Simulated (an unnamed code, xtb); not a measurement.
System: sum formula SiHCl2, charge 0, multiplicity 2. SMILES: Cl[SiH]Cl

Atoms: Cl1, Si2, Cl3, H4. Bonds: Cl1-Si2, Si2-Cl3, Si2-H4.

Optimised bond lengths (Å) and angles (degrees) at several levels: GFN1-xTB with xtb; r2SCAN/def2-TZVP with the unnamed code; MP2/def2-TZVP with the unnamed code.

| coordinate | GFN1-xTB | r2SCAN/def2-TZVP | MP2/def2-TZVP |
|---|---|---|---|
| Cl1-Si2 | 2.031 | 2.051 | 2.047 |
| Si2-Cl3 | 2.031 | 2.051 | 2.047 |
| Si2-H4 | 1.466 | 1.488 | 1.477 |
| Cl1-Si2-Cl3 | 111.0 | 110.4 | 110.2 |
| Cl1-Si2-H4 | 105.4 | 107.9 | 108.3 |
